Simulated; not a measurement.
Zn(Et)2 (C4H10Zn), SMILES [CH2]([Zn][CH2]C)C. Atoms are numbered in the order given.

```xyz
15

Zn     0.0000     0.0000     0.3012
C      0.5502     1.8824     0.3047
C     -0.3017     2.8163    -0.5540
H      0.5561     2.2330     1.3529
H      1.6057     1.9284    -0.0200
H     -0.2991     2.5219    -1.6165
H     -1.3564     2.8293    -0.2330
H      0.0521     3.8619    -0.5159
C     -0.5502    -1.8824     0.3047
C      0.3017    -2.8163    -0.5540
H     -0.5561    -2.2330     1.3529
H     -1.6057    -1.9284    -0.0200
H      0.2991    -2.5219    -1.6165
H      1.3564    -2.8293    -0.2330
H     -0.0521    -3.8619    -0.5159
```
Charge 0, spin multiplicity 1.

Coordinates come from a PBE0-D3(BJ)/def2-SVP optimisation. The isomer is the one that the SMILES or the coordinates give; other isomers of the formula were not compared. One conformer was computed; it need not be the lowest.

Two levels are set side by side: PBE-D3(BJ)/def2-SVP and PBE0-D3(BJ)/def2-SVP. Each level has its own optimised geometry; the coordinates shown are those of the second. Differences are taken from unrounded values.

| quantity | PBE0-D3(BJ) | PBE-D3(BJ) | PBE-D3(BJ) minus PBE0-D3(BJ) |
|---|---|---|---|
| mean bond length (Å) | 1.287 | 1.294 | 0.007 |
| bond Zn1–C2 (Å) | 1.961 | 1.964 | 0.003 |
| bond Zn1–C9 (Å) | 1.961 | 1.964 | 0.003 |
| bond C2–C3 (Å) | 1.528 | 1.536 | 0.008 |
| bond C9–C10 (Å) | 1.528 | 1.536 | 0.008 |
| bond C2–H4 (Å) | 1.105 | 1.113 | 0.008 |
| bond C2–H5 (Å) | 1.105 | 1.113 | 0.008 |
| bond C3–H6 (Å) | 1.103 | 1.111 | 0.008 |
| bond C3–H7 (Å) | 1.103 | 1.111 | 0.008 |
| bond C3–H8 (Å) | 1.104 | 1.113 | 0.008 |
| bond C9–H11 (Å) | 1.105 | 1.113 | 0.008 |
| bond C9–H12 (Å) | 1.105 | 1.113 | 0.008 |
| bond C10–H13 (Å) | 1.103 | 1.111 | 0.008 |
| bond C10–H14 (Å) | 1.103 | 1.111 | 0.008 |
| bond C10–H15 (Å) | 1.104 | 1.113 | 0.008 |

Exact exchange shortens and stiffens bonds; PBE has none. Differences between two approximate levels are no errors against the true value.
